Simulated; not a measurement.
Results of a calculation; reference values are marked as such.
All-electron atom: U+ in [Rn] 5f(up 1.5, down 1.5) 7s(up 1, down 1) (fractional occupations, a model configuration). Level of theory: scalar-relativistic Kohn-Sham, PBEsol, spin-polarised, spherical densities, finite nucleus; Fermi nuclear charge, rms radius 5.8571 fm (a radial shooting solver on a logarithmic mesh with Libxc functionals).

Normalised radial functions P(r) = r R(r), r in bohr:

| r | 6p |
|---|---|
| 0.0006411 | 0.0011 |
| 0.0007524 | 0.0014 |
| 0.0008759 | 0.0017 |
| 0.001028 | 0.0022 |
| 0.001206 | 0.0029 |
| 0.001416 | 0.0037 |
| 0.001648 | 0.0048 |
| 0.001934 | 0.0061 |
| 0.002269 | 0.0079 |
| 0.002663 | 0.0101 |
| 0.003125 | 0.0130 |
| 0.003638 | 0.0165 |
| 0.004269 | 0.0210 |
| 0.00501 | 0.0267 |
| 0.00588 | 0.0338 |
| 0.006845 | 0.0420 |
| 0.008032 | 0.0524 |
| 0.009426 | 0.0648 |
| 0.01106 | 0.0792 |
| 0.01298 | 0.0953 |
| 0.01511 | 0.1118 |
| 0.01773 | 0.1295 |
| 0.02081 | 0.1457 |
| 0.02442 | 0.1580 |
| 0.02843 | 0.1632 |
| 0.03336 | 0.1580 |
| 0.03915 | 0.1381 |
| 0.04595 | 0.1001 |
| 0.05392 | 0.0432 |
| 0.06277 | -0.0254 |
| 0.07366 | -0.1047 |
| 0.08644 | -0.1761 |
| 0.1014 | -0.2198 |
| 0.1181 | -0.2171 |
| 0.1386 | -0.1552 |
| 0.1626 | -0.0357 |
| 0.1908 | 0.1154 |
| 0.224 | 0.2511 |
| 0.2607 | 0.3150 |
| 0.306 | 0.2735 |
| 0.3591 | 0.1150 |
| 0.4214 | -0.1177 |
| 0.4905 | -0.3326 |
| 0.5756 | -0.4627 |
| 0.6755 | -0.4284 |
| 0.7927 | -0.2202 |
| 0.9303 | 0.1067 |
| 1.083 | 0.4398 |
| 1.271 | 0.7214 |
| 1.491 | 0.8690 |
| 1.75 | 0.8670 |
| 2.038 | 0.7534 |
| 2.391 | 0.5701 |
| 2.806 | 0.3791 |
| 3.293 | 0.2212 |
| 3.864 | 0.1120 |
| 4.498 | 0.0505 |
| 5.279 | 0.0181 |
| 6.195 | 0.0053 |
| 7.27 | 0.0012 |
| 8.463 | 0.0002 |
| 9.932 | 0.0000 |
| 11.65 | 0.0000 |

6p: eigenvalue -30.602 eV, 4 radial nodes at r = 0.0595, 0.169, 0.390, 0.886 bohr, <r> = 1.81 bohr, 90 % of the charge inside 2.60 bohr.

Run time: the calculation behind this took 0.57 s on one thread (processor not recorded).
